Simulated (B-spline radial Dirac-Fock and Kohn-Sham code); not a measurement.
Atomic SCF run for No

ΔSCF core binding energies without Breit or QED terms, calculated with a radial atomic solver. Keys: rel is the Hamiltonian (dirac, or spin-free x2c and nr, where L3 and M5 stand for the whole 2p and 3d shells), method is hf or an exchange,correlation pair (spin-unpolarised, also for the hole states), nuc the nuclear model, radius_factor scales its radius, rmax is the box in bohr, h the logarithmic mesh step, order the B-spline order, points the quadrature points per cell, c_factor scales the speed of light, and damp, ndamp, maxit and tol steer the iteration. The run stops when the commutator error falls below 10·tol·max(1, Z/10), or the numerical noise floor, and the energy has settled to about 1e-8 Ha; the virial ratio is −V/T.

Input (task.json):

```json
{"items": [{"Z": 102, "q": 0, "cfg": [[1, 0, 2], [2, 0, 2], [2, 1, 6], [3, 0, 2], [3, 1, 6], [3, 2, 10], [4, 0, 2], [4, 1, 6], [4, 2, 10], [4, 3, 14], [5, 0, 2], [5, 1, 6], [5, 2, 10], [5, 3, 14], [6, 0, 2], [6, 1, 6], [7, 0, 2]], "A": 259, "rrms": 5.8989, "do": "settings", "holes": ["K", "L3", "M5"],
  "settings": [{"rel": "dirac", "method": "hf", "nuc": "fermi", "radius_factor": 1.0, "rmax": 45.0, "h": 0.3, "order": 8, "points": 10, "c_factor": 2.0, "maxit": 60, "damp": 0.5, "ndamp": 3, "tol": 1e-08}]}]}
```

Command: `python xray2_run.py task.json out`

Ground-state iterations:

```
iter   energy (Ha)        error
   1   -33551.44686113  4.58e+00
   2   -33551.97625545  2.42e-01
   3   -33552.67761848  3.11e-02
   4   -33552.68515749  1.27e-02
   5   -33552.68616200  4.84e-03
   6   -33552.68628140  6.48e-04
   7   -33552.68629570  4.67e-04
   8   -33552.68630147  7.53e-05
   9   -33552.68630219  1.38e-05
  10   -33552.68630221  3.10e-06
  11   -33552.68630221  2.75e-07
```

The ground state converged in 11 iterations, with total energy -33552.68630 Ha, virial ratio 1.95370 and highest orbital energy -4.80 eV. ΔSCF binding energies: K (1s) 129889.3 eV, L3 (2p3/2) 21718.2 eV, M5 (3d5/2) 4871.6 eV.
